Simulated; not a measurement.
The numbers below are computed, except where a source is named.
All-electron atom: Fm4+ in [Rn] 5f10.

Level of theory: Dirac Kohn-Sham, BLYP, spin-unpolarised, spherical densities, point nucleus; open shells fill j = l - 1/2 first (a radial shooting solver on a logarithmic mesh with Libxc functionals).

Energy parts (eV):
total: -950263.91
kinetic: 1232693.94
electron-nucleus: -2513007.85
Hartree: 345326.93
exchange-correlation: -15276.93

Orbitals (lengths in bohr, moments of r in powers of bohr; r(90%) holds 90 % of the orbital's charge):
\begin{tabular}{lrrrrrr}
orbital & occ. & eigenvalue (eV) & <r^2> & r(90%) & <1/r> & small-component weight \\ \hline
1s1/2 & 2 & -142626.0 & 0.0002039 & 0.0224 & 145.0 & 1.56e-01 \\
2s1/2 & 2 & -27556.07 & 0.002963 & 0.0787 & 37.36 & 3.74e-02 \\
2p1/2 & 2 & -26625.10 & 0.002003 & 0.0677 & 37.16 & 3.75e-02 \\
2p3/2 & 4 & -20767.50 & 0.003160 & 0.0828 & 25.12 & 3.05e-02 \\
3s1/2 & 2 & -7169.073 & 0.01928 & 0.191 & 13.41 & 1.30e-02 \\
3p1/2 & 2 & -6749.261 & 0.01718 & 0.184 & 13.27 & 1.29e-02 \\
3p3/2 & 4 & -5370.007 & 0.02321 & 0.212 & 10.07 & 1.08e-02 \\
3d3/2 & 4 & -4734.551 & 0.01722 & 0.188 & 9.977 & 1.07e-02 \\
3d5/2 & 6 & -4470.128 & 0.01880 & 0.196 & 9.396 & 1.03e-02 \\
4s1/2 & 2 & -1945.835 & 0.08791 & 0.399 & 5.744 & 4.87e-03 \\
4p1/2 & 2 & -1752.838 & 0.08685 & 0.400 & 5.619 & 4.76e-03 \\
4p3/2 & 4 & -1378.359 & 0.1126 & 0.454 & 4.524 & 3.95e-03 \\
4d3/2 & 4 & -1080.751 & 0.1096 & 0.456 & 4.351 & 3.74e-03 \\
4d5/2 & 6 & -1014.426 & 0.1174 & 0.471 & 4.146 & 3.55e-03 \\
4f5/2 & 6 & -622.2411 & 0.1062 & 0.464 & 3.908 & 3.21e-03 \\
4f7/2 & 8 & -603.8182 & 0.1098 & 0.472 & 3.832 & 3.13e-03 \\
5s1/2 & 2 & -483.4543 & 0.3588 & 0.798 & 2.607 & 1.69e-03 \\
5p1/2 & 2 & -404.1118 & 0.3827 & 0.829 & 2.490 & 1.59e-03 \\
5p3/2 & 4 & -306.8159 & 0.4961 & 0.944 & 2.071 & 1.28e-03 \\
5d3/2 & 4 & -192.3296 & 0.5972 & 1.05 & 1.854 & 1.07e-03 \\
5d5/2 & 6 & -177.8956 & 0.6429 & 1.09 & 1.772 & 1.00e-03 \\
6s1/2 & 2 & -104.5123 & 1.673 & 1.73 & 1.106 & 4.30e-04 \\
6p1/2 & 2 & -80.0693 & 2.029 & 1.93 & 0.9925 & 3.53e-04 \\
6p3/2 & 4 & -63.3259 & 2.773 & 2.25 & 0.8208 & 2.58e-04 \\
5f5/2 & 6 & -51.8874 & 1.231 & 1.59 & 1.297 & 5.71e-04 \\
5f7/2 & 4 & -49.6924 & 1.298 & 1.63 & 1.263 & 5.46e-04 \\
\end{tabular}

The highest occupied level is 5f7/2 at -49.692 eV. Summed over all electrons, <r^2> = 44.62 bohr^2, which gives a Langevin (diamagnetic) susceptibility term of -35.3 x 10^-6 cm^3/mol.

The run behind this took 0.29 s (wall time) on one thread of Arm Neoverse N1. The host was shared with other jobs.
